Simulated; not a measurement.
The numbers below are computed, except where a source is named.
Valence configurations of Fl I (all share [Rn]). Level of theory: scalar-relativistic Kohn-Sham, BLYP, spin-unpolarised, spherical densities, finite nucleus; Fermi nuclear charge, rms radius 6.1 fm (estimated from 0.836 A^(1/3) + 0.57 fm) (a radial shooting solver on a logarithmic mesh with Libxc functionals). Order these by energy: 5f13 6d10 7s2 7p3; 5f14 6d9.5 7s2 7p2.5; 5f12 6d10 7s2 7p4; 5f14 6d7.5 7s2 7p4.5; 5f14 6d8.5 7s1 7p4.5; 5f14 6d10 7s2 7p2; 5f14 6d10 7s1 7p3; 5f14 6d9.5 7s1.5 7p3; 5f13.5 6d10 7s1.5 7p3; 5f14 6d10 7p4.

Answer. From the lowest, in eV above it: 5f14 6d10 7s2 7p2 0.000; 5f14 6d9.5 7s2 7p2.5 7.199; 5f14 6d10 7s1 7p3 12.546; 5f14 6d9.5 7s1.5 7p3 13.690; 5f14 6d10 7p4 25.813; 5f14 6d8.5 7s1 7p4.5 37.734; 5f14 6d7.5 7s2 7p4.5 41.965; 5f13.5 6d10 7s1.5 7p3 55.421; 5f13 6d10 7s2 7p3 100.38; 5f12 6d10 7s2 7p4 211.51. A standard periodic table (an extrapolation for this element) lists [Rn] 5f14 6d10 7s2 7p2 as the ground configuration; this level of theory agrees among the configurations tried. The energies are those of spherical spin-averaged densities, not of single terms.

Cost: 10 timed runs behind this needed 0.18 to 0.21 s of wall time each (median 0.19 s), on one thread (processor not recorded).
